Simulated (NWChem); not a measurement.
System: C$_{4}$H$_{14}$B$_{2}$; SMILES of its parts B(C)C.CBC

NWChem input:

```
start job
memory heap 200 mb stack 900 mb global 1100 mb
geometry units angstroms noautosym nocenter noautoz
  B      0.000000     0.912329     0.000000
  B      0.000000    -0.912329     0.000000
  H      0.000000     0.000000     0.982381
  C      1.369214     1.718158     0.000000
  H      1.414679     2.380436    -0.880783
  H      2.276568     1.098281     0.000000
  H      1.414679     2.380436     0.880783
  C     -1.369214     1.718158     0.000000
  H     -1.414679     2.380436    -0.880783
  H     -1.414679     2.380436     0.880783
  H     -2.276568     1.098281     0.000000
  H      0.000000     0.000000    -0.982381
  C      1.369214    -1.718158     0.000000
  H      1.414679    -2.380436    -0.880783
  H      1.414679    -2.380436     0.880783
  H      2.276568    -1.098281     0.000000
  C     -1.369214    -1.718158     0.000000
  H     -1.414679    -2.380436    -0.880783
  H     -2.276568    -1.098281     0.000000
  H     -1.414679    -2.380436     0.880783
end
basis spherical
  * library 6-31g*
end
dft
  xc b3lyp
  iterations 150
end
property
  response 1 0.0773
end
task dft property
```

Excerpt of the output:

```
             Northwest Computational Chemistry Package (NWChem) 7.3.0
             --------------------------------------------------------

                             Geometry "geometry" -> ""
                             -------------------------

 Output coordinates in angstroms (scale by  1.889725989 to convert to a.u.)

  No.       Tag          Charge          X              Y              Z
 ---- ---------------- ---------- -------------- -------------- --------------
    1 B                    5.0000     0.00000000     0.91232900     0.00000000
    2 B                    5.0000     0.00000000    -0.91232900     0.00000000
    3 H                    1.0000     0.00000000     0.00000000     0.98238100
    4 C                    6.0000     1.36921400     1.71815800     0.00000000
    5 H                    1.0000     1.41467900     2.38043600    -0.88078300
    6 H                    1.0000     2.27656800     1.09828100     0.00000000
    7 H                    1.0000     1.41467900     2.38043600     0.88078300
    8 C                    6.0000    -1.36921400     1.71815800     0.00000000
    9 H                    1.0000    -1.41467900     2.38043600    -0.88078300
   10 H                    1.0000    -1.41467900     2.38043600     0.88078300
   11 H                    1.0000    -2.27656800     1.09828100     0.00000000
   12 H                    1.0000     0.00000000     0.00000000    -0.98238100
   13 C                    6.0000     1.36921400    -1.71815800     0.00000000
   14 H                    1.0000     1.41467900    -2.38043600    -0.88078300
   15 H                    1.0000     1.41467900    -2.38043600     0.88078300
   16 H                    1.0000     2.27656800    -1.09828100     0.00000000
   17 C                    6.0000    -1.36921400    -1.71815800     0.00000000
   18 H                    1.0000    -1.41467900    -2.38043600    -0.88078300
   19 H                    1.0000    -2.27656800    -1.09828100     0.00000000
   20 H                    1.0000    -1.41467900    -2.38043600     0.88078300

 Effective nuclear repulsion energy (a.u.)     223.9485119450

                              NWChem Property Module
                              ----------------------

                                 NWChem DFT Module
                                 -----------------

 Summary of "ao basis" -> "ao basis" (spherical)
 ------------------------------------------------------------------------------
       Tag                 Description            Shells   Functions and Types
 ---------------- ------------------------------  ------  ---------------------
 B                           6-31g*                  6       14   3s2p1d
 H                           6-31g*                  2        2   2s
 C                           6-31g*                  6       14   3s2p1d

            General Information
            -------------------
          SCF calculation type: DFT
          Wavefunction type:  closed shell.
          No. of atoms     :    20
          No. of electrons :    48
           Alpha electrons :    24
            Beta electrons :    24
          Charge           :     0
          Spin multiplicity:     1
          Use of symmetry is: off; symmetry adaption is: off
          Maximum number of iterations: 150
          AO basis - number of functions:   112
                     number of shells:    64
          Convergence on energy requested:  1.00D-06
          Convergence on density requested:  1.00D-05
          Convergence on gradient requested:  5.00D-04

              XC Information
              --------------
                         B3LYP Method XC Potential
                     Hartree-Fock (Exact) Exchange  0.200
                        Slater Exchange Functional  0.800 local
                    Becke 1988 Exchange Functional  0.720 non-local
              Lee-Yang-Parr Correlation Functional  0.810
                  VWN I RPA Correlation Functional  0.190 local

             Grid Information
             ----------------
          Grid used for XC integration:  medium
          Radial quadrature: Mura-Knowles
          Angular quadrature: Lebedev.
          Tag              B.-S. Rad. Rad. Pts. Rad. Cut. Ang. Pts.
          ---              ---------- --------- --------- ---------
          B                   0.85       49          10.0       434
          H                   0.35       45          13.0       434
          C                   0.70       49          12.0       434
          Grid pruning is: on
          Number of quadrature shells:   924
          Spatial weights used:  Erf1

      Superposition of Atomic Density Guess
      -------------------------------------

 Sum of atomic energies:        -206.66844913

      Non-variational initial energy
      ------------------------------

 Total energy =    -210.919648
 1-e energy   =    -717.690834
 2-e energy   =     282.822673
 HOMO         =      -0.353253
 LUMO         =       0.053095

   convergence    iter        energy       DeltaE   RMS-Dens  Diis-err
 ---------------- ----- ----------------- --------- --------- ---------
 d= 0,ls=0.0,diis     1   -210.5141499557 -4.34D+02  6.54D-03  5.08D-01
 d= 0,ls=0.0,diis     2   -210.5755495160 -6.14D-02  2.34D-03  7.51D-02
 d= 0,ls=0.0,diis     3   -210.5808859467 -5.34D-03  1.05D-03  3.50D-02
 d= 0,ls=0.0,diis     4   -210.5854061943 -4.52D-03  1.04D-04  1.12D-04
 d= 0,ls=0.0,diis     5   -210.5854207597 -1.46D-05  4.22D-05  1.56D-05
  Resetting Diis
 d= 0,ls=0.0,diis     6   -210.5854231274 -2.37D-06  8.56D-06  7.34D-07
 d= 0,ls=0.0,diis     7   -210.5854232347 -1.07D-07  6.98D-07  1.83D-09

         Total DFT energy =     -210.585423234700
      One electron energy =     -724.148342822303
           Coulomb energy =      324.763985598056
    Exchange-Corr. energy =      -35.149577955481
 Nuclear repulsion energy =      223.948511945028

 Numeric. integr. density =       47.999996643866

                       DFT Final Molecular Orbital Analysis
                       ------------------------------------

 Vector   22  Occ=2.000000D+00  E=-3.269023D-01
              MO Center= -4.1D-08, -7.9D-08, -1.1D-10, r^2= 4.6D+00
   Bfn.  Coefficient  Atom+Function         Bfn.  Coefficient  Atom+Function
  ----- ------------  ---------------      ----- ------------  ---------------
     3      0.255241   1 B  px               17      0.255241   2 B  px
    33     -0.221100   4 C  px               53     -0.221100   8 C  px
    75     -0.221100  13 C  px               95     -0.221100  17 C  px
    48     -0.113756   6 H  s                70      0.113756  11 H  s
    92     -0.113756  16 H  s               110      0.113756  19 H  s

 Vector   23  Occ=2.000000D+00  E=-3.156512D-01
              MO Center=  6.8D-08,  9.7D-08, -3.2D-09, r^2= 4.9D+00
   Bfn.  Coefficient  Atom+Function         Bfn.  Coefficient  Atom+Function
  ----- ------------  ---------------      ----- ------------  ---------------
     4      0.252156   1 B  py               18     -0.252156   2 B  py
    34     -0.179454   4 C  py               54     -0.179454   8 C  py
    76      0.179454  13 C  py               96      0.179454  17 C  py
    33     -0.114340   4 C  px               53      0.114340   8 C  px
    75     -0.114340  13 C  px               95      0.114340  17 C  px

 Vector   24  Occ=2.000000D+00  E=-2.950724D-01
              MO Center=  3.0D-08,  6.3D-08,  5.4D-10, r^2= 4.6D+00
   Bfn.  Coefficient  Atom+Function         Bfn.  Coefficient  Atom+Function
  ----- ------------  ---------------      ----- ------------  ---------------
     3      0.265239   1 B  px               17     -0.265239   2 B  px
    33     -0.228786   4 C  px               53     -0.228786   8 C  px
    75      0.228786  13 C  px               95      0.228786  17 C  px
    37     -0.137935   4 C  px               57     -0.137935   8 C  px
    79      0.137935  13 C  px               99      0.137935  17 C  px

 Vector   25  Occ=0.000000D+00  E= 1.213309D-02
              MO Center= -3.0D-09, -5.4D-10, -5.8D-10, r^2= 3.8D+00
   Bfn.  Coefficient  Atom+Function         Bfn.  Coefficient  Atom+Function
  ----- ------------  ---------------      ----- ------------  ---------------
     9      0.551889   1 B  pz               23     -0.551889   2 B  pz
     5      0.416927   1 B  pz               19     -0.416927   2 B  pz
    46      0.206691   5 H  s                50     -0.206691   7 H  s
    66      0.206691   9 H  s                68     -0.206691  10 H  s
    88     -0.206691  14 H  s                90      0.206691  15 H  s

 Vector   26  Occ=0.000000D+00  E= 6.434816D-02
              MO Center= -2.4D-08,  1.1D-07,  2.4D-08, r^2= 6.4D+00
   Bfn.  Coefficient  Atom+Function         Bfn.  Coefficient  Atom+Function
  ----- ------------  ---------------      ----- ------------  ---------------
    30      1.086725   3 H  s                72      1.086725  12 H  s
    36     -0.752097   4 C  s                56     -0.752097   8 C  s
    78     -0.752097  13 C  s                98     -0.752097  17 C  s
     6     -0.589159   1 B  s                20     -0.589159   2 B  s
     8      0.551730   1 B  py               22     -0.551730   2 B  py

[...]

 DFT Linear Response polarizability / au
 Frequency  =       0.0773000 / au
 Wavelength =     589.4353558 / nm
              X              Y              Z
 -----------------------------------------------
 X      70.1208748     -0.0000000     -0.0000000
 Y      -0.0000000     87.1315721      0.0000000
 Z       0.0000000      0.0000000     57.9291903
 -----------------------------------------------
 Eigenvalues =      70.1208748     87.1315721     57.9291903
 Isotropic   =      71.7272124
 Anisotropic =      25.4045281
 -----------------------------------------------

 Magnetic Dipole Response Matrix (nonzero elements):

 Exiting AOResponse driver routine
```

Level: B3LYP/6-31G* (spherical d). The geometry was optimised at PBE0/def2-SVP. Not confirmed as a minimum by frequencies.
